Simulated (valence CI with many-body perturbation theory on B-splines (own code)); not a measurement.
Ac76+: fill in the table

Level of theory: relativistic CI+MBPT: three valence electrons over a frozen Dirac-Fock core [Ne], a basis of 11 s, 11 p, 10 d, 8 f, 5 g, 2 h functions for each j, with the one-electron correlation potential Σ1 (screened to all orders), the two-electron term Σ2, the three-electron term Σ3, Breit, model QED; selected single and double excitations, second order for the rest, scaled by the run's own slope (own B-spline code, finite nucleus).

The last digits are not significant, and no measured levels were compared; by estimate large intervals hold to a few tenths of a per cent, small ones and those within an open d or f shell to about a per cent.

| Level | E (eV) |
| --- | --- |
| (3s^2 3p1/2) J=1/2 | 0.0 |
| (3s 3p1/2^2) J=1/2 | 229.1 |
| (3s^2 3p3/2) J=3/2 | 893.1 |
| (3s 3p1/2 3p3/2) J=3/2 [a] | 1081.8 |
| (3s 3p1/2 3p3/2) J=5/2 | 1105.6 |
| (3s 3p1/2 3p3/2) J=3/2 [b] | 1128.3 |
| (3s 3p1/2 3p3/2) J=1/2 | 1144.2 |
| (3s^2 3d3/2) J=3/2 | 1193.3 |
| (3s 3p1/2 3d3/2) J=3/2 [a] | 1344.2 |
| (3p1/2^2 3p3/2) J=3/2 | ? |
| (3s^2 3d5/2) J=5/2 | 1370.3 |
| (3s 3p1/2 3d3/2) J=5/2 | 1371.5 |
| (3s 3p1/2 3d3/2) J=1/2 | 1406.6 |
| (3s 3p1/2 3d3/2) J=3/2 [b] | ? |
| (3s 3p1/2 3d5/2) J=5/2 [a] | ? |
| (3s 3p1/2 3d5/2) J=7/2 | ? |
| (3s 3p1/2 3d5/2) J=5/2 [b] | ? |
| (3s 3p1/2 3d5/2) J=3/2 | 1600.5 |
| (3p1/2^2 3d3/2) J=3/2 | ? |
| (3p1/2^2 3d5/2) J=5/2 | 1837.1 |

Levels are named by their leading jj configuration (3d3/2^4 stands for four electrons in 3d with j = 3/2), which in mixed levels can hold well under half, so a name can repeat and another be missing. Letters in brackets count levels of one name in rising energy.

(1) The levels stand in rising order. What does the calculation give for the missing energies?

Answers

(1) (3p1/2^2 3p3/2) J=3/2 1363.9; (3s 3p1/2 3d3/2) J=3/2 [b] 1420.1; (3s 3p1/2 3d5/2) J=5/2 [a] 1563.7; (3s 3p1/2 3d5/2) J=7/2 1583.4; (3s 3p1/2 3d5/2) J=5/2 [b] 1596.1; (3p1/2^2 3d3/2) J=3/2 1623.9.

The run behind this took 70 s on one thread of Intel Xeon Platinum 8488C (Sapphire Rapids). The host was shared with other jobs, which can slow a run.
